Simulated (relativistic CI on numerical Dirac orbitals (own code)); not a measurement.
**Level scheme of Po XXXVI**

Computed by Dirac-Coulomb-Breit CI, orbitals from a KLI potential per configuration, model QED, unscaled Slater integrals (own radial code, finite nucleus).

CI space (outside the closed core [Ar] 3d10): 4s²4p⁶4d¹⁰4f³, 4s²4p⁶4d⁹4f⁴, 4s²4p⁶4d¹⁰4f²5s, 4s²4p⁵4d¹⁰4f⁴, 4s²4p⁶4d¹⁰4f²5p, 4s²4p⁶4d¹⁰4f5s², 4s²4p⁶4d¹⁰4f5s5p, 4s²4p⁶4d¹⁰4f²5d, 4s4p⁶4d¹⁰4f⁴, 4s²4p⁴4d¹⁰4f⁵, 4s²4p⁶4d¹⁰4f5p², 4s²4p⁶4d⁹4f³5s, 4s²4p⁶4d¹⁰4f5s5d, 4s²4p⁶4d⁹4f²5s², 4s²4p⁶4d¹⁰4f²5f, 4s²4p⁶4d¹⁰4f5p5d, 4s²4p⁶4d⁹4f³5p, 4s²4p⁶4d¹⁰4f²5g, 4s²4p⁶4d¹⁰4f²6s, 4s²4p⁶4d¹⁰4f5d², 4p⁶4d¹⁰4f⁵, 4s²4p⁶4d¹⁰4f²6p, 4s²4p⁵4d¹⁰4f²5s², 4s²4p⁶4d¹⁰4f²6d, 4s²4p⁵4d¹⁰4f³5s, 4s²4p⁶4d¹⁰4f²6g, 4s²4p⁶4d¹⁰4f²7s, 4s4p⁶4d¹⁰4f²5s², 4p⁶4d¹⁰4f⁴5s. Levels of other configurations are missing.

The lowest level is 4s²4p⁶4d¹⁰4f³ ⁴I°9/2, with 72 % of that term; Hund's rules for 4s²4p⁶4d¹⁰4f³ give ⁴I° with J = 9/2, in agreement.

```
No.    Configuration  Term     J  E (cm⁻¹)    %  Next component (%)  Landé g        jj configuration (%)
  1    4s²4p⁶4d¹⁰4f³   ⁴I°   9/2         0   72              24 ²H°    0.783                4f5/2^3 (92)
  2    4s²4p⁶4d¹⁰4f³   ⁴F°   3/2     50492   47              36 ²D°    0.722                4f5/2^3 (91)
  3    4s²4p⁶4d¹⁰4f³   ⁴I°  11/2     53826   91               8 ²H°    0.972          4f5/2^2 4f7/2 (97)
  4    4s²4p⁶4d¹⁰4f³   ⁴G°   5/2     78105   47              21 ⁴F°    0.793                4f5/2^3 (80)
  5    4s²4p⁶4d¹⁰4f³   ²G°   9/2     83755   35              25 ²H°    1.004          4f5/2^2 4f7/2 (90)
  6    4s²4p⁶4d¹⁰4f³   ⁴I°  13/2     88990   70              26 ²K°    1.057          4f5/2^2 4f7/2 (67)
  7    4s²4p⁶4d¹⁰4f³   ⁴F°   5/2    100506   59              27 ⁴G°    0.919          4f5/2^2 4f7/2 (92)
  8    4s²4p⁶4d¹⁰4f³   ⁴S°   3/2    101884   47              27 ²P°    1.409          4f5/2^2 4f7/2 (95)
  9    4s²4p⁶4d¹⁰4f³   ²G°   7/2    102511   52              34 ⁴F°    1.018          4f5/2^2 4f7/2 (96)
 10    4s²4p⁶4d¹⁰4f³   ⁴I°  15/2    113845   43              40 ²K°    1.100          4f5/2^2 4f7/2 (66)
 11    4s²4p⁶4d¹⁰4f³   ⁴G°   7/2    121448   67              24 ⁴F°    1.055          4f5/2^2 4f7/2 (90)
 12    4s²4p⁶4d¹⁰4f³   ²H°  11/2    138796   46              25 ²I°    1.086          4f5/2^2 4f7/2 (71)
 13    4s²4p⁶4d¹⁰4f³   ²K°  13/2    139477   66              29 ⁴I°    0.987          4f5/2 4f7/2^2 (70)
 14    4s²4p⁶4d¹⁰4f³   ⁴D°   1/2    141660   52              48 ²P°    0.313          4f5/2^2 4f7/2 (96)
 15    4s²4p⁶4d¹⁰4f³   ⁴D°   3/2    142307   39              31 ²D°    1.099          4f5/2^2 4f7/2 (77)
 16    4s²4p⁶4d¹⁰4f³   ⁴F°   9/2    142559   46              24 ²H°    1.156          4f5/2 4f7/2^2 (58)
 17    4s²4p⁶4d¹⁰4f³   ⁴D°   5/2    145562   41              37 ²D°    1.153          4f5/2^2 4f7/2 (89)
 18    4s²4p⁶4d¹⁰4f³   ⁴G°   9/2    160757   55              31 ²H°    1.081          4f5/2 4f7/2^2 (79)
 19    4s²4p⁶4d¹⁰4f³   ²L°  15/2    163022   53              42 ⁴I°    1.051          4f5/2 4f7/2^2 (44)
 20    4s²4p⁶4d¹⁰4f³   ²G°   7/2    163105   46              40 ⁴F°    1.041          4f5/2 4f7/2^2 (96)
 21    4s²4p⁶4d¹⁰4f³   ²H°  11/2    169323   74              20 ²I°    1.047          4f5/2 4f7/2^2 (64)
 22    4s²4p⁶4d¹⁰4f³   ²D°   3/2    175548   37              24 ⁴S°    1.198          4f5/2 4f7/2^2 (82)
 23    4s²4p⁶4d¹⁰4f³   ²D°   5/2    186991   74              15 ⁴F°    1.185          4f5/2 4f7/2^2 (93)
 24    4s²4p⁶4d¹⁰4f³   ²H°   9/2    196374   59              17 ⁴F°    1.030          4f5/2 4f7/2^2 (70)
 25    4s²4p⁶4d¹⁰4f³   ⁴G°  11/2    196839   52              34 ²I°    1.124          4f5/2 4f7/2^2 (88)
 26    4s²4p⁶4d¹⁰4f³   ²P°   1/2    201546   52              48 ⁴D°    0.341          4f5/2 4f7/2^2 (96)
 27    4s²4p⁶4d¹⁰4f³   ⁴D°   7/2    204973   84              10 ²F°    1.369          4f5/2 4f7/2^2 (61)
 28    4s²4p⁶4d¹⁰4f³   ²I°  13/2    207856   91               9 ²K°    1.060          4f5/2 4f7/2^2 (97)
 29    4s²4p⁶4d¹⁰4f³   ²L°  17/2    213481  100                        1.054         4f5/2 4f7/2^2 (100)
 30    4s²4p⁶4d¹⁰4f³   ²D°   3/2    214170   47              32 ⁴D°    1.016          4f5/2 4f7/2^2 (88)
 31    4s²4p⁶4d¹⁰4f³   ²K°  15/2    225436   55              30 ²L°    1.043                4f7/2^3 (72)
 32    4s²4p⁶4d¹⁰4f³   ²F°   5/2    227195   52              32 ⁴D°    1.012          4f5/2 4f7/2^2 (95)
 33    4s²4p⁶4d¹⁰4f³   ²G°   9/2    229991   55              19 ²H°    1.109                4f7/2^3 (80)
 34    4s²4p⁶4d¹⁰4f³   ²D°   3/2    258985   49              33 ²P°    1.063                4f7/2^3 (91)
 35    4s²4p⁶4d¹⁰4f³   ²H°  11/2    261591   58              21 ⁴G°    1.091                4f7/2^3 (83)
 36    4s²4p⁶4d¹⁰4f³   ²F°   7/2    265325   84               6 ²G°    1.136          4f5/2 4f7/2^2 (60)
 37    4s²4p⁶4d¹⁰4f³   ²G°   7/2    269334   77              17 ²F°    0.954          4f5/2 4f7/2^2 (54)
 38    4s²4p⁶4d¹⁰4f³   ²G°   9/2    271883   81              16 ²H°    1.078          4f5/2 4f7/2^2 (77)
 39    4s²4p⁶4d¹⁰4f³   ²D°   5/2    283402   60              22 ²F°    1.127                4f7/2^3 (74)
 40    4s²4p⁶4d¹⁰4f³   ²F°   7/2    366897   78              16 ²G°    1.111                4f7/2^3 (66)
 41    4s²4p⁶4d¹⁰4f³   ²F°   5/2    370894   97               2 ²D°    0.864          4f5/2 4f7/2^2 (77)
 42     4s²4p⁶4d⁹4f⁴    ⁶I   9/2   2026231   24               20 ⁴H    0.936        4d5/2^5 4f5/2^4 (78)
 43     4s²4p⁶4d⁹4f⁴    ⁶H   7/2   2032453   29               23 ⁶I    0.774        4d5/2^5 4f5/2^4 (72)
 44     4s²4p⁶4d⁹4f⁴    ⁶H   5/2   2048824   42               25 ⁶G    0.601        4d5/2^5 4f5/2^4 (63)
 45     4s²4p⁶4d⁹4f⁴    ⁶I  11/2   2049461   30               19 ⁶K    0.990  4d5/2^5 4f5/2^3 4f7/2 (49)
 46     4s²4p⁶4d⁹4f⁴    ⁶G   3/2   2057847   70               21 ⁴F    0.190        4d5/2^5 4f5/2^4 (65)
 47     4s²4p⁶4d⁹4f⁴    ⁴P   1/2   2072757   31               24 ⁶D    1.658        4d5/2^5 4f5/2^4 (81)
 48     4s²4p⁶4d⁹4f⁴    ⁶I  13/2   2074053   29               27 ⁶K    1.066  4d5/2^5 4f5/2^3 4f7/2 (60)
 49     4s²4p⁶4d⁹4f⁴    ⁶H  11/2   2074144   27               13 ⁴K    1.046  4d5/2^5 4f5/2^3 4f7/2 (43)
 50     4s²4p⁶4d⁹4f⁴    ⁴D   3/2   2077146   21               17 ⁶F    1.308        4d5/2^5 4f5/2^4 (73)
 51     4s²4p⁶4d⁹4f⁴    ⁶H   9/2   2082093   24               15 ⁴F    1.164  4d5/2^5 4f5/2^3 4f7/2 (68)
 52     4s²4p⁶4d⁹4f⁴    ⁶D   5/2   2085438   18               18 ⁴D    1.373        4d5/2^5 4f5/2^4 (66)
 53     4s²4p⁶4d⁹4f⁴    ⁴I   9/2   2088479   29               15 ⁶H    0.955  4d5/2^5 4f5/2^3 4f7/2 (75)
 54  4s²4p⁶4d¹⁰4f²5s    ⁴H   7/2   2091311   84               13 ²G    0.699             4f5/2^2 5s (97)
 55     4s²4p⁶4d⁹4f⁴    ⁴L  13/2   2091858   17               16 ⁴K    1.021        4d5/2^5 4f5/2^4 (51)
 56     4s²4p⁶4d⁹4f⁴    ⁶P   3/2   2092111   38               28 ⁶D    1.893  4d5/2^5 4f5/2^3 4f7/2 (82)
 57     4s²4p⁶4d⁹4f⁴    ⁶F   7/2   2092634   30               16 ⁴F    1.275  4d5/2^5 4f5/2^3 4f7/2 (74)
 58     4s²4p⁶4d⁹4f⁴    ⁶F   5/2   2094997   42               18 ⁶D    1.273  4d5/2^5 4f5/2^3 4f7/2 (75)
 59     4s²4p⁶4d⁹4f⁴    ⁶K  15/2   2096406   29               27 ⁶I    1.138  4d5/2^5 4f5/2^3 4f7/2 (57)
 60  4s²4p⁶4d¹⁰4f²5s    ⁴H   9/2   2098505   43               37 ²H    0.973             4f5/2^2 5s (95)
 61     4s²4p⁶4d⁹4f⁴    ⁶G   7/2   2101864   27               21 ⁴H    0.891  4d5/2^5 4f5/2^3 4f7/2 (80)
 62     4s²4p⁶4d⁹4f⁴    ⁶G   5/2   2105169   43               19 ⁴G    0.760  4d5/2^5 4f5/2^3 4f7/2 (76)
 63     4s²4p⁶4d⁹4f⁴    ⁴H   9/2   2107580   22               14 ²H    1.072        4d5/2^5 4f5/2^4 (48)
 64     4s²4p⁶4d⁹4f⁴    ⁶H  13/2   2107959   25               22 ⁴I    1.093  4d5/2^5 4f5/2^3 4f7/2 (62)
 65     4s²4p⁶4d⁹4f⁴    ⁴K  11/2   2114986   34               21 ⁴I    0.948  4d5/2^5 4f5/2^3 4f7/2 (79)
 66     4s²4p⁶4d⁹4f⁴    ⁶K  17/2   2115107   27               18 ⁴L    1.138  4d5/2^5 4f5/2^3 4f7/2 (60)
 67     4s²4p⁶4d⁹4f⁴    ⁴H   7/2   2117826   40               15 ²G    0.897  4d5/2^5 4f5/2^3 4f7/2 (82)
 68     4s²4p⁶4d⁹4f⁴    ⁶H  15/2   2118340   33               20 ⁴I    1.177  4d5/2^5 4f5/2^3 4f7/2 (51)
 69  4s²4p⁶4d¹⁰4f²5s    ⁴F   3/2   2119917   79               18 ²D    0.482             4f5/2^2 5s (91)
 70     4s²4p⁶4d⁹4f⁴    ⁶F   1/2   2123087   37               24 ⁴D    0.738  4d5/2^5 4f5/2^3 4f7/2 (84)
```

Energies count from the lowest computed level; ° marks odd parity. Filled j subshells are mostly left out of the jj labels.

The mean weight of the leading LS term, summed over parents, in these 70 levels is 50 %, and that of the leading jj configuration (from the same eigenvectors) 76 %, so the LS labels are nominal.

At this charge energies of transitions that change n are usually good to better than 1 %, and those within a shell (Δn = 0) to a few per cent. Terms inside the open d or f shell come out too wide with unscaled integrals, by 10 to 20 % near the neutral atom and by less at high charge.

LS names give the leading component of a level, which can be under half, so a name can repeat, a term be missing and a line seem to break the LS rules.

The run behind this took 25 s (wall time) on one thread (processor not recorded).
